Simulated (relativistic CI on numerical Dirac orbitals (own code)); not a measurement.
Calculated levels, Ra⁴⁹⁺

Computed by Dirac-Coulomb-Breit CI, separate exchange-only KLI orbitals for each configuration, a model potential for QED, unscaled Slater integrals (own radial code, finite nucleus).

CI space (outside the closed core [Ar] 3d10): 4s2 4p6 4d3, 4s2 4p6 4d2 4f, 4s2 4p5 4d4, 4s 4p6 4d4, 4s 4p6 4d3 4f, 4s2 4p6 4d2 5s, 4s2 4p6 4d 4f 5s, 4s2 4p6 4d2 5p, 4s2 4p6 4d2 5d, 4s2 4p5 4d3 5s, 4s2 4p6 4d 4f2, 4s2 4p6 4f3, 4s 4p6 4d 4f3, 4s2 4p6 4f2 5s, 4s2 4p6 4f2 5p, 4s2 4p6 4d 5s2, 4s2 4p6 4f 5s2, 4s 4p6 4d 4f 5s2, 4s2 4p6 5s2 5p. Double excitations out of closed p, d and f shells are left out; levels of such configurations are missing from the list, as are those of other unlisted configurations, and high levels can miss mixing partners. These lack a partner that the ground configuration has and come out too high: 4s2 4p6 4d2 5d, 4s2 4p5 4d3 5s.

The lowest level is 4s2 4p6 4d3 4F_3/2, with 42 % of that term; Hund's rules for 4s2 4p6 4d3 give 4F with J = 3/2, in agreement.

| No. | Configuration | Term | J | E (cm⁻¹) | % | Next component (%) | jj configuration (%) |
| --- | --- | --- | --- | --- | --- | --- | --- |
| 1 | 4s2 4p6 4d3 | 4F | 3/2 | 0 | 42 | 41 2D | 4d3/2^3 (99) |
| 2 | 4s2 4p6 4d3 | 4F | 5/2 | 340021 | 80 | 17 2D | 4d3/2^2 4d5/2 (99) |
| 3 | 4s2 4p6 4d3 | 4P | 3/2 | 362942 | 38 | 33 4F | 4d3/2^2 4d5/2 (99) |
| 4 | 4s2 4p6 4d3 | 4P | 1/2 | 385680 | 57 | 43 2P | 4d3/2^2 4d5/2 (100) |
| 5 | 4s2 4p6 4d3 | 2G | 7/2 | 385896 | 50 | 29 4F | 4d3/2^2 4d5/2 (98) |
| 6 | 4s2 4p6 4d3 | 2H | 9/2 | 387043 | 48 | 41 2G | 4d3/2^2 4d5/2 (99) |
| 7 | 4s2 4p6 4d3 | 2D | 5/2 | 482885 | 47 | 28 4P | 4d3/2^2 4d5/2 (98) |
| 8 | 4s2 4p6 4d3 | 4F | 7/2 | 716960 | 69 | 28 2G | 4d3/2 4d5/2^2 (99) |
| 9 | 4s2 4p6 4d3 | 4F | 9/2 | 739994 | 49 | 40 2H | 4d3/2 4d5/2^2 (99) |
| 10 | 4s2 4p6 4d3 | 4P | 3/2 | 754000 | 40 | 37 2D | 4d3/2 4d5/2^2 (100) |
| 11 | 4s2 4p6 4d3 | 2P | 1/2 | 767086 | 57 | 43 4P | 4d3/2 4d5/2^2 (100) |
| 12 | 4s2 4p6 4d3 | 4P | 5/2 | 770667 | 44 | 34 2D | 4d3/2 4d5/2^2 (98) |
| 13 | 4s2 4p6 4d3 | 2H | 11/2 | 782119 | 100 |  | 4d3/2 4d5/2^2 (100) |
| 14 | 4s2 4p6 4d3 | 2F | 5/2 | 811178 | 43 | 43 2D | 4d3/2 4d5/2^2 (99) |
| 15 | 4s2 4p6 4d3 | 2F | 7/2 | 813950 | 76 | 22 2G | 4d3/2 4d5/2^2 (99) |
| 16 | 4s2 4p6 4d3 | 2D | 3/2 | 893830 | 82 | 14 2P | 4d3/2 4d5/2^2 (98) |
| 17 | 4s2 4p6 4d3 | 2G | 9/2 | 1114801 | 48 | 40 4F | 4d5/2^3 (99) |
| 18 | 4s2 4p6 4d3 | 2P | 3/2 | 1166138 | 43 | 39 2D | 4d5/2^3 (98) |
| 19 | 4s2 4p6 4d3 | 2D | 5/2 | 1207926 | 58 | 22 2F | 4d5/2^3 (98) |
| 20 | 4s2 4p5 4d4 | 4P° | 3/2 | 1709409 | 21 | 19 4D° | 4p3/2^3 4d3/2^4 (96) |
| 21 | 4s2 4p5 4d4 | 6D° | 5/2 | 2011957 | 26 | 26 4D° | 4p3/2^3 4d3/2^3 4d5/2 (96) |
| 22 | 4s2 4p5 4d4 | 4P° | 1/2 | 2051824 | 27 | 22 6D° | 4p3/2^3 4d3/2^3 4d5/2 (97) |
| 23 | 4s2 4p5 4d4 | 4D° | 7/2 | 2056445 | 23 | 21 2F° | 4p3/2^3 4d3/2^3 4d5/2 (94) |
| 24 | 4s2 4p5 4d4 | 4F° | 9/2 | 2060549 | 29 | 21 4G° | 4p3/2^3 4d3/2^3 4d5/2 (96) |
| 25 | 4s2 4p5 4d4 | 2D° | 3/2 | 2060727 | 26 | 22 4F° | 4p3/2^3 4d3/2^3 4d5/2 (97) |
| 26 | 4s2 4p5 4d4 | 4G° | 11/2 | 2086817 | 32 | 28 2H° | 4p3/2^3 4d3/2^3 4d5/2 (97) |
| 27 | 4s2 4p5 4d4 | 2G° | 7/2 | 2092896 | 22 | 20 2F° | 4p3/2^3 4d3/2^3 4d5/2 (95) |
| 28 | 4s2 4p5 4d4 | 4F° | 5/2 | 2115683 | 24 | 21 2F° | 4p3/2^3 4d3/2^3 4d5/2 (95) |
| 29 | 4s2 4p5 4d4 | 4D° | 3/2 | 2131183 | 22 | 18 4P° | 4p3/2^3 4d3/2^3 4d5/2 (92) |
| 30 | 4s2 4p5 4d4 | 4D° | 5/2 | 2148261 | 24 | 17 4F° | 4p3/2^3 4d3/2^3 4d5/2 (93) |

Energies count from the lowest computed level; ° marks odd parity. Filled j subshells are mostly left out of the jj labels.

The mean weight of the leading LS term, summed over parents, in these 30 levels is 45 %, and that of the leading jj configuration (from the same eigenvectors) 97 %, so jj coupling describes them better and the LS labels are nominal.

At this charge energies of transitions that change n are usually good to better than 1 %, and those within a shell (Δn = 0) to a few per cent.

LS names give the leading component of a level, which can be under half, so a name can repeat, a term be missing and a line seem to break the LS rules.

Timing: the calculation behind this took 2.8 s on one thread of Arm Neoverse N1. The host was shared, so the time is rough.
